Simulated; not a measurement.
Species: the phosphorus ion P3+. Configuration: [Ne] 3s2.

All-electron calculation, scalar-relativistic Kohn-Sham, r2SCAN, spin-polarised, spherical densities, finite nucleus; meta-GGA in the generalised Kohn-Sham scheme; Fermi nuclear charge, rms radius 3.1889 fm. Program: a radial shooting solver on a logarithmic mesh with Libxc functionals.

Energy parts (hartree):
total: -339.87020
kinetic: 341.02236
electron-nucleus: -793.89640
Hartree: 135.16405
exchange-correlation: -22.16022

Orbitals (lengths in bohr, moments of r in powers of bohr; <r^-3> diverges for s and p1/2; r(90%) holds 90 % of the orbital's charge):
orbital	occ.	eigenvalue (hartree)	<r^-3>	r(90%)	<r^4>
1s	2	-78.50909	-	0.185	0.0005416
2s	2	-7.96930	-	0.810	0.1836
2p	6	-6.08001	63.89	0.804	0.1842
3s	2	-1.68387	-	2.48	15.89

The highest occupied level is 3s at -45.820 eV. Summed over all electrons, <r^2> = 8.836 bohr^2, which gives a Langevin (diamagnetic) susceptibility term of -7 x 10^-6 cm^3/mol. The density falls to 0.001 e/bohr^3 at r = 3.08 bohr.

The run behind this took 0.08 s of wall time on one thread (processor not recorded).
